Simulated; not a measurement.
Values are calculated unless marked as measured or tabulated.
Ionisation ladder of seaborgium, from Sg4+ to Sg11+. Each ion is in the ground configuration listed by NIST, and IE = E(next ion) - E(this ion). Level of theory: non-relativistic Kohn-Sham, PBEsol, spin-unpolarised, spherical densities, point nucleus; relativity is left out, which matters for an element this heavy (a radial shooting solver on a logarithmic mesh with Libxc functionals).

species  configuration  E (hartree)  IE, Delta-SCF (eV)  -e(HOMO) (eV)  HOMO  <r> HOMO (bohr)  IE, NIST (eV)       kind  error (eV)
Sg4+     [Rn] 5f14 6d2  -35920.6302              47.895         41.916    6d             1.84           47.2  semi-emp.      +0.695
Sg5+     [Rn] 5f14 6d1  -35918.8701              60.267         53.981    6d             1.77           59.3  semi-emp.      +0.967
Sg6+         [Rn] 5f14  -35916.6554              124.06         100.91    6p             1.40            109     theory       +15.1
Sg7+         [Rn] 5f13  -35912.0963              147.25         118.55    6p             1.36            122     theory       +25.3
Sg8+         [Rn] 5f12  -35906.6848              171.33         136.84    6p             1.33            152     theory       +19.3
Sg9+         [Rn] 5f11  -35900.3886              196.22         155.74    6p             1.30            170     theory       +26.2
Sg10+        [Rn] 5f10  -35893.1776              221.90         175.21    6p             1.27            200     theory       +21.9
Sg11+         [Rn] 5f9  -35885.0230              248.32         195.23    6p             1.25            224     theory       +24.3

Reference values: NIST Atomic Spectra Database (exp. = measured, semi-emp. = semi-empirical, theory = theoretical value adopted there). The ionisation energy per charge of the ion left behind rises most, in proportion, at Sg6+ ([Rn] 5f14), from 10.044 to 17.723 eV. Relativity is left out here, which matters for elements this heavy. Spin polarisation and multiplet splitting are left out, so open shells lie too high by an amount that depends on their filling.

Beside tabulated values, note that spin-unpolarised runs miss the spin-polarisation part of the exchange energy of open shells.

Timing: 9 timed runs behind this needed 0.17 to 4.3 s of wall time each (median 0.17 s), on one thread (processor not recorded).
